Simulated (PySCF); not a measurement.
Electrostatic solvation of a mixed set.

All values: CAM-B3LYP/def2-SVPD (PySCF, non-relativistic), each on one gas-phase PBE0-D3(BJ)/def2-SVP geometry that isn't relaxed in the solvent. The solvent is an IEF-PCM continuum (van der Waals radii × 1.2). Specific hydrogen bonds and non-electrostatic terms are outside this model.

Task: Order them by E(solvent) − E(gas) in chloroform (ε = 4.711), most negative first (kcal/mol).
A. `[CH:1]#[C:2][C:3]#[C:4][CH2:5][n:6]1[cH:7][cH:8][cH:9][cH:10]1` with C4–C5–N6–C7 86°
B. [BF3(PMe3)], `C[P+](C)(C)[B-](F)(F)F`
C. `[N:1]#[C:2]/[CH:3]=[CH:4]/[c:5]1[cH:6][cH:7][cH:8][cH:9][cH:10]1` with C3–C4–C5–C6 1°

Result: B (-9.0), C (-6.1), A (-4.9).

```
                SMILES  charge  ΔE (kcal/mol)  polarisation term (kcal/mol)  HOMO shift (eV)  dipole gas (D)  dipole solvent (D)  atoms  lowest singlet, gas (eV)  lowest singlet, solvent (eV)
C[P+](C)(C)[B-](F)(F)F       0           -9.0                         -10.0            +0.08            6.99                8.19     17                      7.56                          7.81
      N#C/C=C/c1ccccc1       0           -6.1                          -7.1            +0.15            5.48                6.68     17                      4.64                          4.46
        C#CC#CCn1cccc1       0           -4.9                          -5.5            -0.03            1.60                2.09     17                      4.60                          4.62
```

The polarisation term is half the interaction of the solute with the induced surface charges. Singlets are vertical TDDFT energies (frozen core, non-equilibrium response), the lowest in each medium.

Timing: 6 timed runs behind this (TDDFT CAM-B3LYP/def2-SVPD; inputs of 17 atoms) needed 52 s to 4.6 min of wall time each (median 60 s), on one thread of Arm Neoverse V1 (where recorded). Some hosts were shared, so the times are rough.
